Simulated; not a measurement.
Computed with an electronic-structure code on PBE0-D4/def2-TZVP structures; ΔE is electronic, products minus reactants. CCSD(T)/CBS is the MP2 limit (def2-TZVPP, def2-QZVPP) plus CCSD(T) − MP2 in def2-TZVPP, frozen cores. Functionals use def2-TZVPP. Each species was taken in one conformer, which may not be the lowest.

Consider the isomerisation: `O[Si]1(O[SiH3])CO1` → `O=CO[SiH2][SiH2]O`.

```json
{"level": "r2SCAN", "ΔE (eV)": "1.20"}
{"level": "HF/def2-TZVPP", "ΔE (eV)": "1.25"}
{"level": "CCSD/def2-TZVPP", "ΔE (eV)": "1.34"}
{"level": "CCSD(T)/def2-TZVPP", "ΔE (eV)": "1.28"}
```

Q: What does CCSD(T)/CBS give? (Best estimate.)

A: the program gave: +1.35 eV. The listed levels differ from it by -0.15, -0.10, -0.01, -0.07 eV.

Largest T1 diagnostic among the species: 0.015.

From PBE to PBE0 (25 % exact exchange), in def2-TZVPP and without D4, ΔE moves by +0.18 eV.

CCSD(T)/CBS has its own doubt, a few kJ/mol and more with outer-core shells, so smaller differences from it don't rank the levels.

Wall times of runs on species here (12 atoms): PBE0-D4/def2-TZVPP single point (2 runs), 2.1 to 3.5 s each; PBE0-D4/def2-TZVP relaxation (2 runs), 15 to 20 s each. They ran on one NVIDIA H100 GPU, with 2 threads of AMD EPYC 7R13. The hosts and some GPUs were shared with other jobs. The program was a development build.
